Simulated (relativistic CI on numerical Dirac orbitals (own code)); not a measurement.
Inner-shell lines of Sc10+

Calculated at this level of theory: Dirac-Coulomb-Breit CI, KLI orbitals optimised for each configuration, a model potential for QED, valence Slater integrals scaled by 0.85 (own radial code, finite nucleus).

CI space (outside the closed core 1s2 2s2): 2p6.3s, 2p5.3s2, 2p5.3s.3d, 2p5.3s.4s, 2p5.3s.3p, 2p6.3p, 2p5.3p.4s. Levels of other configurations are missing.

The table holds the strongest lines. The upper levels have an inner-shell vacancy. Auger decay, open to those above the ionisation limit, is not computed, and radiative decays to configurations outside the model are missing too. Absolute energies can be off by a few tenths of a per cent, so close lines can change order. LS names give the leading component, which can be well under half, for lower levels too. Brackets number the levels in order of energy.

| λ (Å) | Upper | Lower | A (s⁻¹) | gA (s⁻¹) |
| --- | --- | --- | --- | --- |
| 31.9373 | 2p5.3s.3p 4D_3/2 [9] | 2p6.3p 2P°_1/2 [2] | 8.59e+10 | 3.44e+11 |
| 31.8913 | 2p5.3s.3p 4P_5/2 [11] | 2p6.3p 2P°_3/2 [3] | 7.28e+10 | 4.37e+11 |
| 31.8719 | 2p5.3s.3p 2D_3/2 [12] | 2p6.3p 2P°_3/2 [3] | 1.30e+11 | 5.22e+11 |
| 31.5563 | 2p5.3s.3p 4D_3/2 [15] | 2p6.3p 2P°_1/2 [2] | 1.05e+11 | 4.21e+11 |
| 31.5556 | 2p5.3s.3p 2P_3/2 [16] | 2p6.3p 2P°_3/2 [3] | 1.24e+11 | 4.96e+11 |
| 31.54 | 2p5.3s.3p 2D_5/2 [17] | 2p6.3p 2P°_3/2 [3] | 1.61e+11 | 9.65e+11 |
| 31.4745 | 2p5.3s2 2P°_3/2 [4] | 2p6.3s 2S_1/2 [1] | 2.38e+11 | 9.51e+11 |
| 31.3957 | 2p5.3s.3p 2S_1/2 [18] | 2p6.3p 2P°_1/2 [2] | 1.67e+11 | 3.35e+11 |
| 31.1734 | 2p5.3s.3p 2D_5/2 [19] | 2p6.3p 2P°_3/2 [3] | 1.09e+11 | 6.55e+11 |
| 31.1093 | 2p5.3s2 2P°_1/2 [5] | 2p6.3s 2S_1/2 [1] | 2.40e+11 | 4.80e+11 |
| 31.0216 | 2p5.3s.3p 2P_3/2 [20] | 2p6.3p 2P°_1/2 [2] | 6.99e+10 | 2.80e+11 |
| 30.7911 | 2p5.3s.3p 2D_3/2 [22] | 2p6.3p 2P°_3/2 [3] | 7.76e+10 | 3.10e+11 |
| 27.5902 | 2p5.3s.3d 2P°_1/2 [33] | 2p6.3s 2S_1/2 [1] | 2.16e+11 | 4.32e+11 |
| 27.552 | 2p5.3s.3d 2P°_3/2 [34] | 2p6.3s 2S_1/2 [1] | 3.95e+11 | 1.58e+12 |
| 27.4499 | 2p5.3s.3d 2P°_1/2 [36] | 2p6.3s 2S_1/2 [1] | 3.28e+11 | 6.57e+11 |
| 27.3752 | 2p5.3s.3d 2D°_3/2 [40] | 2p6.3s 2S_1/2 [1] | 7.17e+10 | 2.87e+11 |
| 27.2008 | 2p5.3s.3d 2D°_3/2 [43] | 2p6.3s 2S_1/2 [1] | 1.91e+12 | 7.64e+12 |
| 27.0471 | 2p5.3s.3d 2P°_1/2 [45] | 2p6.3s 2S_1/2 [1] | 7.87e+12 | 1.57e+13 |
| 26.995 | 2p5.3s.3d 2P°_3/2 [46] | 2p6.3s 2S_1/2 [1] | 5.95e+12 | 2.38e+13 |
| 23.8882 | 2p5.3p.4s 2D_5/2 [60] | 2p6.3p 2P°_3/2 [3] | 7.23e+10 | 4.34e+11 |

Timing: the run behind this took 0.16 s on one thread (processor not recorded).
